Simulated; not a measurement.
Harmonic frequencies (cm⁻¹) at PBE0-D4/def2-TZVP from the program: 80, 88, 120, 138, 240, 277, 380, 400, 423, 461, 516, 560, 618, 651, 659, 734, 755, 811, 926, 1213, 1439, 1443, 1725, 1902, 1965, 2210, 2226, 3039, 3117, 3134.

Each molecule was computed in one conformer, which needn't be the lowest.

Task: Which molecule is it?
A. `C=C1B(Cl)C1C`
B. `[CH3][AlH][SiH2][SbH2]`
C. `C=N[BH][AlH][NH2]`
D. `C[SiH]([AlH2])[SbH2]`

Result: B.

Wall times of runs on species here: PBE0-D4/def2-TZVP vibrational analysis (4 runs), 1.9 to 4 min each. They ran on 4 threads of Arm Neoverse V1 or virtual AMD Turin (where recorded). Some shared hosts; development build.
